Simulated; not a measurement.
Reaction (redistribution): `C/C=C(\C)[SiH3]` + `BN(C)CN` → `CN([SiH3])CN` + `B/C(C)=C/C`

Isolated molecules relaxed with PBE0-D4/def2-TZVP; ΔE leaves out vibrations. CBS: MP2 limit from def2 TZ/QZ plus the TZ coupled-cluster correction, frozen cores. Double bonds are as drawn, so ΔE can hold a change between cis and trans. Functionals use def2-TZVPP. One conformer a species, not always the lowest.

(1) Is it downhill or uphill in electronic energy at CCSD(T)/CBS, and by how much? (Estimate.)

(2) What do these levels give: ωB97M-V, PBE, CCSD(T)/def2-TZVPP, SCS-MP2/def2-QZVPP, HF/CBS(def2), MP2/CBS(def2)? (Estimate.)

Largest T1 diagnostic among the species: 0.012.

## Answers

(1) Computed: Uphill: ΔE = +84.9 kJ/mol.

(2) Computed: ωB97M-V 83.7, PBE 91.3, CCSD(T)/def2-TZVPP 86.3, SCS-MP2/def2-QZVPP 80.6, HF/CBS(def2) 67.8, MP2/CBS(def2) 82.2 kJ/mol.

From PBE to PBE0 (25 % exact exchange), in def2-TZVPP and without D4, ΔE moves by −3.5 kJ/mol. In def2-TZVPP, CCSD(T) changes the Hartree–Fock value by +17.4 kJ/mol (the triples alone add +2.3 kJ/mol) and MP2 changes it by +14.7 kJ/mol.

Wall-clock times of runs on species here (14 to 15 atoms): PBE0-D4/def2-TZVPP single point (4 runs), 1.2 to 3.3 s each; CCSD(T)/def2-TZVPP single point (4 runs), 77 s to 4.5 min each. They ran on 4 threads of various AMD EPYC, Arm Neoverse and Intel Xeon processors. The hosts were shared with other jobs. The program was a development build.
